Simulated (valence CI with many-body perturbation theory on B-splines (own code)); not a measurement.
Ladder of approximations for Ac26+

Computed by relativistic CI+MBPT: three valence electrons over a frozen Dirac-Fock core [Kr] 4d10 4f14, a basis of 11 s, 11 p, 9 d, 7 f, 5 g, 2 h, 1 i functions for each j, with the one-electron correlation potential Σ1, the two-electron term Σ2, the three-electron term Σ3, Breit, model QED; selected CI, second order for the rest (own B-spline code, finite nucleus).

The last digits are not significant, and no measured levels were compared; by estimate large intervals hold to a few tenths of a per cent, small ones and those within an open d or f shell to about a per cent. The list stops below the first excitations out of the core.

Each rung adds one term. CI alone is the Dirac-Coulomb CI over the frozen core; QED comes last and gives the full result, which names the levels. Energies are above (5s^2 5p1/2) J=1/2 on the same rung, in cm⁻¹.

Levels are named by their leading jj configuration (3d3/2^4 stands for four electrons in 3d with j = 3/2), which in mixed levels can hold well under half, so a name can repeat and another be missing. Letters in brackets count levels of one name in rising energy.

```
                     Level  CI alone
        (5s^2 5p3/2) J=3/2    449952
        (5s 5p1/2^2) J=1/2    486184
(5s 5p1/2 5p3/2) J=3/2 [a]    871912
    (5s 5p1/2 5p3/2) J=5/2    913645
(5s 5p1/2 5p3/2) J=3/2 [b]    970602
    (5s 5p1/2 5p3/2) J=1/2    983552
```

What do these energies become with core correlation, Breit and QED?

(5s^2 5p3/2) J=3/2 452289 (+2338); (5s 5p1/2^2) J=1/2 487481 (+1297); (5s 5p1/2 5p3/2) J=3/2 [a] 880208 (+8296); (5s 5p1/2 5p3/2) J=5/2 918891 (+5246); (5s 5p1/2 5p3/2) J=3/2 [b] 970131 (-471); (5s 5p1/2 5p3/2) J=1/2 978064 (-5488).

How does the ionisation energy move along the ladder, and which term matters most?

CI alone 800.31, + Σ1 803.24, + Σ2 803.53, + Σ3 803.50, + Breit 802.29, + QED 802.26 eV. The largest step is Σ1, 2.93 eV. NIST lists 820 ± 40 eV (theoretical).

Cost: the run behind this took 74 s on one thread of Arm Neoverse V2. The host was shared, so the time is rough.
